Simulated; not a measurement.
Ru3+, configuration [Kr] 4d5 (the NIST ground configuration).

Method: Dirac Kohn-Sham, PBE, spin-unpolarised, spherical densities, point nucleus; open shells fill j = l - 1/2 first; computed with a radial shooting solver on a logarithmic mesh with Libxc functionals.

Energy parts (eV):
total: -123254.215
kinetic: 128268.799
electron-nucleus: -296752.255
Hartree: 48837.414
exchange-correlation: -3608.172

Orbitals (lengths in bohr, moments of r in powers of bohr; <r^-3> diverges for s and p1/2; r(max) is where P^2 peaks):
| orbital | occ. | eigenvalue (eV) | <r^-3> | <r^2> | <r^4> | r(max) | small-component weight |
|---|---|---|---|---|---|---|---|
| 1s1/2 | 2 | -21961.46 | - | 0.001510 | 5.909e-06 | 0.02171 | 2.58e-02 |
| 2s1/2 | 2 | -3187.319 | - | 0.02495 | 0.001074 | 0.1230 | 5.35e-03 |
| 2p1/2 | 2 | -2947.721 | - | 0.01876 | 0.0007079 | 0.09548 | 5.35e-03 |
| 2p3/2 | 4 | -2816.800 | 2801 | 0.02011 | 0.0008016 | 0.09947 | 5.16e-03 |
| 3s1/2 | 2 | -590.4189 | - | 0.1855 | 0.05309 | 0.3618 | 1.46e-03 |
| 3p1/2 | 2 | -497.4934 | - | 0.1822 | 0.05393 | 0.3485 | 1.40e-03 |
| 3p3/2 | 4 | -475.2728 | 482.5 | 0.1919 | 0.05969 | 0.3581 | 1.35e-03 |
| 3d3/2 | 4 | -310.8722 | 72.07 | 0.1748 | 0.05839 | 0.2995 | 1.24e-03 |
| 3d5/2 | 6 | -306.5422 | 68.38 | 0.1779 | 0.06032 | 0.3022 | 1.22e-03 |
| 4s1/2 | 2 | -110.8980 | - | 1.156 | 2.000 | 0.9127 | 3.52e-04 |
| 4p1/2 | 2 | -82.9688 | - | 1.357 | 2.863 | 0.9623 | 3.04e-04 |
| 4p3/2 | 4 | -79.4815 | 75.87 | 1.428 | 3.171 | 0.9863 | 2.91e-04 |
| 4d3/2 | 4 | -37.5073 | 7.070 | 2.418 | 10.34 | 1.163 | 1.81e-04 |
| 4d5/2 | 1 | -37.0931 | 6.671 | 2.460 | 10.70 | 1.173 | 1.79e-04 |
| 5s1/2 | 0 | -28.7107 | - | 7.187 | 74.40 | 2.302 | 6.94e-05 |
| 5p1/2 | 0 | -22.3368 | - | 9.432 | 128.9 | 2.633 | 5.45e-05 |
| 5p3/2 | 0 | -21.8485 | 10.72 | 9.804 | 138.9 | 2.692 | 5.29e-05 |

The highest occupied level is 4d5/2 at -37.093 eV. For comparison, the ionisation energy in NIST's Atomic Spectra Database is 45 eV (theoretical). In exact Kohn-Sham theory the highest level is minus the ionisation energy, but local and semilocal functionals leave it too shallow, through self-interaction and a potential that decays too fast; potentials with the right tail come closer. Summed over all electrons, <r^2> = 26.31 bohr^2, which gives a Langevin (diamagnetic) susceptibility term of -20.8 x 10^-6 cm^3/mol.

Beside tabulated values, note that spin-unpolarised runs miss the spin-polarisation part of the exchange energy of open shells.

The run behind this took 0.17 s of wall time on one thread (processor not recorded).
